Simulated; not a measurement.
**Ligand exchange: Zr(CH3)4 + CHF3O → Zr(CH3)3(OH) + C2H3F3**

Species: Zr(CH3)4, singlet; CHF3O `OC(F)(F)F`, singlet; Zr(CH3)3(OH), singlet; C2H3F3 (1,1,1-trifluoroethane) `CC(F)(F)F`, singlet. The partners trade CH3 for OH: Zr–CH3 and C–OH bonds give way to Zr–OH and C–CH3.

Shapes, held fixed at every level: PBE0-D4/def2-TZVP. Flexible molecules stand in one conformer, not always the lowest. Programs: an electronic-structure code. Electronic energies: no zero-point or thermal term.

```csv
level,kind,ΔE (kJ/mol),less CCSD(T)/def2-TZVPP
r2SCAN-D4/def2-TZVPP,meta-GGA,-193.9,+6.6
B3LYP-D4/def2-TZVPP,global hybrid,-201.0,-0.5
BHLYP-D4/def2-TZVPP,global hybrid,-202.5,-2.0
wB97M-V/def2-TZVPP,range-separated hybrid,-201.0,-0.5
wB97X-V/def2-TZVPP,range-separated hybrid,-203.8,-3.3
B2PLYP/def2-TZVPP,double hybrid,-205.9,-5.4
CCSD/def2-TZVPP,coupled cluster or CI,-201.1,-0.6
CCSD(T)/def2-TZVPP,coupled cluster or CI,-200.5,0.0
```

The highest level, CCSD(T)/def2-TZVPP, gives ΔE = -200.5 kJ/mol; the levels span -205.9 to -193.9. The column of differences is taken from that level and isn't an error. No measured value is set beside it here. For atoms past krypton def2 sets carry core potentials with scalar relativity. Outer-core shells of Zr are correlated in most correlated rows, in sets that cover them unevenly.

Timing: 30 timed runs behind this (inputs of 6 to 17 atoms) took 1.5 to 60 s of wall time each (median 4.3 s), on 2 threads of AMD EPYC 7R13 (where recorded), plus one NVIDIA H100 GPU for 14 of the runs. Some hosts and some GPUs were shared with other jobs. The program was a development build.
